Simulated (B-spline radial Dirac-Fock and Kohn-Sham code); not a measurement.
**Electron momentum distribution of Pu⁶⁺: Compton profiles**

System: Pu⁶⁺, [Xe] 4f14 5d10 5f3 6s2 6p5.

The run's input, task.json:

```json
{"items": [{
  "Z": 94,
  "q": 6,
  "cfg": [[1, 0, 2], [2, 0, 2], [2, 1, 6], [3, 0, 2], [3, 1, 6], [3, 2, 10], [4, 0, 2], [4, 1, 6], [4, 2, 10], [4, 3, 14], [5, 0, 2], [5, 1, 6], [5, 2, 10], [5, 3, 3], [6, 0, 2], [6, 1, 5]],
  "A": 244,
  "rrms": 5.8948,
  "do": ["scatter"],
  "s": [0.0, 0.05, 0.1, 0.15, 0.2, 0.25, 0.3, 0.35, 0.4, 0.45, 0.5, 0.6, 0.7, 0.8, 0.9, 1.0, 1.1, 1.2, 1.4, 1.6, 1.8, 2.0, 2.5, 3.0, 3.5, 4.0, 5.0, 6.0],
  "pz": [0, 0.1, 0.14, 0.19, 0.25, 0.34, 0.47, 0.64, 0.87, 1.2, 1.6, 2.2, 3.0, 4.1, 5.5, 7.6, 10.0, 14.0, 19.0, 26.0, 35.0],
  "hv_scatter": [1000, 2000, 8047.8, 10000, 30000, 50000, 200000, 1000000]
}]}
```

Launch: `python xray_run.py task.json out`

The computed values come from a radial B-spline solver: the impulse approximation on Dirac-Fock densities. pz is in atomic units of momentum; subshell profiles are per electron, for a selection of subshells; open shells are spread over both j values by their weights.

```tsv
pz	J total	J 4d3/2	J 5f5/2	J 6p1/2	J 6p3/2
0	8.583	0.0569	0.150	0.328	0.364
0.14	8.556	0.0569	0.150	0.328	0.364
0.19	8.533	0.0569	0.150	0.328	0.363
0.25	8.495	0.0569	0.150	0.327	0.363
0.34	8.418	0.0569	0.150	0.326	0.360
0.47	8.261	0.0569	0.150	0.320	0.352
0.64	7.975	0.0569	0.150	0.305	0.328
0.87	7.472	0.0568	0.149	0.267	0.274
1.2	6.672	0.0568	0.148	0.187	0.171
1.6	5.858	0.0568	0.142	0.0940	0.0729
2.2	5.022	0.0567	0.119	0.0298	0.0264
3	4.044	0.0562	0.0764	0.0222	0.0234
4.1	2.942	0.0537	0.0317	0.0134	0.00952
5.5	2.243	0.0465	0.00822	0.00337	0.00267
7.6	1.654	0.0299	0.00208	0.00224	0.00212
10	1.122	0.0133	0.00190	0.00110	0.000679
14	0.6294	0.00311	0.00112	0.000240	0.000260
19	0.3543	0.00226	0.000360	0.000195	0.000155
26	0.1810	0.00160	6.52e-05	5.18e-05	2.90e-05
35	0.08849	0.000587	8.28e-06	1.39e-05	1.77e-05
```

J(0) = 8.583. The 6p3/2 subshell gives the largest part, 14 %.

Mean momentum ⟨p⟩ by subshell (a.u.): 1s1/2 116, 2s1/2 41.2, 2p1/2 53.4, 2p3/2 42.4, 3s1/2 20.4, 3p1/2 24.2, 3p3/2 20.9, 3d3/2 25.1, 3d5/2 24.2, 4s1/2 10.9, 4p1/2 12.3, 4p3/2 10.9, 4d3/2 12.3, 4d5/2 11.9, 4f5/2 13.0, 4f7/2 12.8, 5s1/2 5.49, 5p1/2 5.91, 5p3/2 5.28, 5d3/2 5.41, 5d5/2 5.23, 5f5/2 4.43, 5f7/2 4.35, 6s1/2 2.54, 6p1/2 2.64, 6p3/2 2.36.
